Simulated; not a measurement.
B3LYP has the VWN-RPA correlation part, as in Gaussian. 

Species: gallium nitride flake of 10 rings (ovalene shape) (charge 0, multiplicity 1).

Method: B3LYP-D3(BJ)/def2-SVP // PBE-D3(BJ)/def2-SVP run with an electronic-structure code.

Input:
```yaml
crystal:
  periodic: [false, false, false]
  atoms:
    - { symbol: N, position_ang: [-6.388163, -0.863419, -0.002487] }
    - { symbol: Ga, position_ang: [-6.482632, 0.980434, 0.009982] }
    - { symbol: N, position_ang: [-4.853416, 1.883123, -0.002676] }
    - { symbol: Ga, position_ang: [-4.898907, 3.745169, 0.007302] }
    - { symbol: N, position_ang: [-3.258974, 4.591828, -0.011865] }
    - { symbol: Ga, position_ang: [-1.622203, 3.735504, -0.02457] }
    - { symbol: N, position_ang: [-0.000278, 4.614027, -0.025258] }
    - { symbol: Ga, position_ang: [1.621721, 3.735718, -0.013704] }
    - { symbol: N, position_ang: [3.258263, 4.592245, 0.011705] }
    - { symbol: Ga, position_ang: [4.898313, 3.745772, 0.028469] }
    - { symbol: N, position_ang: [4.853202, 1.883752, 0.010636] }
    - { symbol: Ga, position_ang: [6.482595, 0.981358, 0.01664] }
    - { symbol: N, position_ang: [6.388282, -0.86258, 0.018355] }
    - { symbol: Ga, position_ang: [4.822688, -1.842054, 0.010842] }
    - { symbol: N, position_ang: [4.74533, -3.687465, 0.018546] }
    - { symbol: Ga, position_ang: [3.191747, -4.685868, 0.008447] }
    - { symbol: N, position_ang: [1.604049, -3.710592, -0.007585] }
    - { symbol: Ga, position_ang: [0.000264, -4.658019, -0.006432] }
    - { symbol: N, position_ang: [-1.603533, -3.710715, -0.016627] }
    - { symbol: Ga, position_ang: [-3.191153, -4.686211, -0.005959] }
    - { symbol: N, position_ang: [-4.744913, -3.68809, -0.010731] }
    - { symbol: Ga, position_ang: [-4.822427, -1.842678, -0.013759] }
    - { symbol: N, position_ang: [-3.218282, -0.906596, -0.025249] }
    - { symbol: Ga, position_ang: [-3.230455, 0.954447, -0.021288] }
    - { symbol: N, position_ang: [-1.614387, 1.876942, -0.03135] }
    - { symbol: Ga, position_ang: [0.00001, 0.948555, -0.030929] }
    - { symbol: N, position_ang: [1.614251, 1.877171, -0.02275] }
    - { symbol: Ga, position_ang: [3.230365, 0.954816, -0.007175] }
    - { symbol: N, position_ang: [3.218408, -0.906222, -0.006643] }
    - { symbol: Ga, position_ang: [1.611564, -1.842785, -0.015999] }
    - { symbol: N, position_ang: [0.000144, -0.913547, -0.030568] }
    - { symbol: Ga, position_ang: [-1.611264, -1.842896, -0.026091] }
    - { symbol: H, position_ang: [-7.274967, -1.376628, 0.004457] }
    - { symbol: H, position_ang: [-7.856722, 1.739056, 0.030591] }
    - { symbol: H, position_ang: [-6.247345, 4.548216, 0.031535] }
    - { symbol: H, position_ang: [-3.261118, 5.616407, -0.005628] }
    - { symbol: H, position_ang: [-0.000372, 5.637772, -0.020675] }
    - { symbol: H, position_ang: [3.260199, 5.616794, 0.022687] }
    - { symbol: H, position_ang: [6.246573, 4.548941, 0.058923] }
    - { symbol: H, position_ang: [7.856751, 1.740174, 0.019339] }
    - { symbol: H, position_ang: [7.27518, -1.375668, 0.023156] }
    - { symbol: H, position_ang: [5.630897, -4.202947, 0.02823] }
    - { symbol: H, position_ang: [3.215724, -6.254768, 0.013158] }
    - { symbol: H, position_ang: [0.000256, -6.229887, 0.007435] }
    - { symbol: H, position_ang: [-3.214828, -6.255068, 0.008642] }
    - { symbol: H, position_ang: [-5.630441, -4.203619, -0.003285] }
basis:
  gaussian: { orbitals: def2-svp }
hamiltonian:
  xc: b3lyp
  dispersion: d3bj
output:
  orbitals: { seedname: orb }
  forces: true
scf:
  lower_state_search: light
magnetization:
  spin_polarized: false
```

Output:

```
Functional definition: B3LYP
8100 factors; integrals over basis functions are off by at most 1.4e-3 eV
mean field evaluation 1: about -861906.6912 eV, gradient 2.6e2 eV
mean field evaluation 2: about -861458.5854 eV, gradient 4.6e2 eV
mean field evaluation 4: about -862031.6510 eV, gradient 3.6e1 eV
mean field evaluation 8: about -862034.3450 eV, gradient 1.6e0 eV
mean field evaluation 16: about -862034.5883 eV, gradient 1.1e-2 eV
mean field -862034.58827300 eV, -31679.1868110025 hartree, gradient 2.2e-5 eV, S^2 0.000000; 0 other end points of the search recorded, 0 dependent functions left out
reference -862034.58892213 eV, -31679.1868348575 hartree; 311, 311 occupied and 495, 495 virtual orbitals, 8100 factors
Total energy: -862039.00513150 eV, -31679.3491275587 hartree
Atom 0 at    -6.388163    -0.863419    -0.002487 Å, force    -0.159011    -0.088830     0.003113 eV/Å
Atom 1 at    -6.482632     0.980434     0.009982 Å, force     0.052415    -0.032851    -0.000653 eV/Å
Atom 2 at    -4.853416     1.883123    -0.002676 Å, force    -0.041058     0.023420     0.000555 eV/Å
Atom 3 at    -4.898907     3.745169     0.007302 Å, force     0.054477    -0.028910    -0.000473 eV/Å
Atom 4 at    -3.258974     4.591828    -0.011865 Å, force    -0.000958     0.179657     0.003564 eV/Å
Atom 5 at    -1.622203     3.735504    -0.024570 Å, force    -0.003894    -0.002452     0.000202 eV/Å
Atom 6 at    -0.000278     4.614027    -0.025258 Å, force    -0.000039     0.163734     0.002161 eV/Å
Atom 7 at     1.621721     3.735718    -0.013704 Å, force     0.004356    -0.002169     0.000706 eV/Å
Atom 8 at     3.258263     4.592245     0.011705 Å, force     0.000511     0.179738     0.002799 eV/Å
Atom 9 at     4.898313     3.745772     0.028469 Å, force    -0.054230    -0.029119     0.000548 eV/Å
Atom 10 at     4.853202     1.883752     0.010636 Å, force     0.040654     0.023920     0.000920 eV/Å
Atom 11 at     6.482595     0.981358     0.016640 Å, force    -0.051985    -0.033555    -0.000958 eV/Å
Atom 12 at     6.388282    -0.862580     0.018355 Å, force     0.159708    -0.088243     0.000159 eV/Å
Atom 13 at     4.822688    -1.842054     0.010842 Å, force    -0.008634     0.003921    -0.001443 eV/Å
Atom 14 at     4.745330    -3.687465     0.018546 Å, force     0.158768    -0.093875     0.000861 eV/Å
Atom 15 at     3.191747    -4.685868     0.008447 Å, force    -0.002360     0.064615    -0.001064 eV/Å
Atom 16 at     1.604049    -3.710592    -0.007585 Å, force    -0.002919    -0.042881     0.001017 eV/Å
Atom 17 at     0.000264    -4.658019    -0.006432 Å, force     0.000353     0.079759     0.002634 eV/Å
Atom 18 at    -1.603533    -3.710715    -0.016627 Å, force     0.002336    -0.042673     0.001735 eV/Å
Atom 19 at    -3.191153    -4.686211    -0.005959 Å, force     0.002833     0.064212     0.000611 eV/Å
Atom 20 at    -4.744913    -3.688090    -0.010731 Å, force    -0.158128    -0.093034     0.003460 eV/Å
Atom 21 at    -4.822427    -1.842678    -0.013759 Å, force     0.007721     0.004059    -0.000962 eV/Å
Atom 22 at    -3.218282    -0.906596    -0.025249 Å, force    -0.003753    -0.002364     0.002996 eV/Å
Atom 23 at    -3.230455     0.954447    -0.021288 Å, force     0.021062    -0.014167    -0.000490 eV/Å
Atom 24 at    -1.614387     1.876942    -0.031350 Å, force    -0.006988     0.003565     0.003150 eV/Å
Atom 25 at     0.000010     0.948555    -0.030929 Å, force     0.000034    -0.011078     0.002374 eV/Å
Atom 26 at     1.614251     1.877171    -0.022750 Å, force     0.006922     0.003323     0.002887 eV/Å
Atom 27 at     3.230365     0.954816    -0.007175 Å, force    -0.021006    -0.013818    -0.000360 eV/Å
Atom 28 at     3.218408    -0.906222    -0.006643 Å, force     0.004307    -0.002730     0.001337 eV/Å
Atom 29 at     1.611564    -1.842785    -0.015999 Å, force    -0.008324     0.019554    -0.000218 eV/Å
Atom 30 at     0.000144    -0.913547    -0.030568 Å, force    -0.000165    -0.007604     0.003688 eV/Å
Atom 31 at    -1.611264    -1.842896    -0.026091 Å, force     0.008515     0.018904    -0.000040 eV/Å
Atom 32 at    -7.274967    -1.376628     0.004457 Å, force     0.278605     0.156542    -0.002166 eV/Å
Atom 33 at    -7.856722     1.739056     0.030591 Å, force     0.089602    -0.049782    -0.002798 eV/Å
Atom 34 at    -6.247345     4.548216     0.031535 Å, force     0.087955    -0.052074    -0.003659 eV/Å
Atom 35 at    -3.261118     5.616407    -0.005628 Å, force     0.002709    -0.319238    -0.002626 eV/Å
Atom 36 at    -0.000372     5.637772    -0.020675 Å, force     0.000074    -0.320120    -0.000983 eV/Å
Atom 37 at     3.260199     5.616794     0.022687 Å, force    -0.002579    -0.319646    -0.005050 eV/Å
Atom 38 at     6.246573     4.548941     0.058923 Å, force    -0.088077    -0.052199    -0.004872 eV/Å
Atom 39 at     7.856751     1.740174     0.019339 Å, force    -0.089890    -0.049886     0.001598 eV/Å
Atom 40 at     7.275180    -1.375668     0.023156 Å, force    -0.278915     0.156737    -0.001278 eV/Å
Atom 41 at     5.630897    -4.202947     0.028230 Å, force    -0.274806     0.165433    -0.003532 eV/Å
Atom 42 at     3.215724    -6.254768     0.013158 Å, force    -0.001159     0.103039     0.000331 eV/Å
Atom 43 at     0.000256    -6.229887     0.007435 Å, force     0.000069     0.111252    -0.003612 eV/Å
Atom 44 at    -3.214828    -6.255068     0.008642 Å, force     0.001053     0.103195    -0.003190 eV/Å
Atom 45 at    -5.630441    -4.203619    -0.003285 Å, force     0.273837     0.164720    -0.002980 eV/Å
Dipole moment:    -0.000118     0.219656     0.005000 e Å
```
